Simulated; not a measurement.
`F[Si](Cl)(Cl)[O][GeH3]` + CH₃OH → `CO[Si](F)(Cl)Cl` + `[OH][GeH3]` at 700 K and 1 bar (ligand exchange at the Si–O bond).

Calculated with an electronic-structure code (gas phase, PBE0-D4/def2-TZVP geometries, no zero-point term in ΔE). CBS: MP2 limit from def2 TZ/QZ plus the TZ coupled-cluster correction, frozen cores. This one scheme is used for every species. For Ge outer-core shells are correlated without core-valence functions, which leaves a few kJ/mol of doubt a bond. Scalar relativity is left out up to krypton. One conformer a species, not always the lowest.

```json
{"species": "`F[Si](Cl)(Cl)[O][GeH3]`", "CCSD(T)/CBS energy (Eh)": "-3461.76595", "H − E (kJ/mol)": "180.9", "S (J/(mol·K))": "552.9"}
{"species": "CH₃OH", "CCSD(T)/CBS energy (Eh)": "-115.61712", "H − E (kJ/mol)": "170.8", "S (J/(mol·K))": "288.5"}
{"species": "`CO[Si](F)(Cl)Cl`", "CCSD(T)/CBS energy (Eh)": "-1423.67729", "H − E (kJ/mol)": "209.0", "S (J/(mol·K))": "494.2"}
{"species": "`[OH][GeH3]`", "CCSD(T)/CBS energy (Eh)": "-2153.69723", "H − E (kJ/mol)": "141.7", "S (J/(mol·K))": "338.7"}
```

H − E and S are ideal-gas, rigid-rotor, harmonic terms from PBE0-D4/def2-TZVP, for one conformer and one mirror image of each species. 1 Eh = 2625.50 kJ/mol, R = 8.31446 J/(mol·K).

**Question.** By hand: ΔE, ΔH, ΔS and ΔG.

**Answer.** ΔE = (-1423.67729) + (-2153.69723) − (-3461.76595) − (-115.61712) = 0.00855 Eh = 22.4 kJ/mol. Δ(H − E) = 209.0 + 141.7 − 180.9 − 170.8 = -1.0, so ΔH = 21.4 kJ/mol. ΔS = 494.2 + 338.7 − 552.9 − 288.5 = -8.5 J/(mol·K). ΔG = 21.4 − 700 × (-8.5)/1000 = 27.3 kJ/mol.

**Question.** By hand: the equilibrium constant, and the temperature at which ΔG would vanish if ΔH and ΔS stayed fixed.

**Answer.** log₁₀ K = −ΔG/(RT ln 10) = -2.0. ΔH and −TΔS have one sign here, so there is no such temperature.

The number of gas molecules stays the same, so ΔS is small and ΔH decides. A doubt of 5 kJ/mol in ΔE shifts log₁₀ K by 0.4 here. Other conformers and mirror images would add mixing entropy, several J/(mol·K) or more a flexible species. Modes under 60 cm⁻¹, often nearly free rotors, make the harmonic entropy too high. These are equilibria of isolated gas molecules and say nothing of rates. Largest T1 diagnostic: 0.011 (customary marks: 0.02 for closed shells, 0.045 for open ones).

ΔS is within the doubt of such terms, so its sign, and with it that verdict, could turn.

Wall times of runs on species here (6 to 9 atoms): PBE0-D4/def2-TZVP relaxation (4 runs), 2.2 s to 4 min each on 2 to 4 threads, plus one NVIDIA H100 GPU for one of the runs; PBE0-D4/def2-TZVP vibrational analysis (4 runs), 11 s to 1.7 min each on 2 to 4 threads, plus one NVIDIA H100 GPU for one of the runs. The processor was Intel Xeon 6975P-C (where recorded). Some hosts and some GPUs were shared with other jobs. The program was a development build.
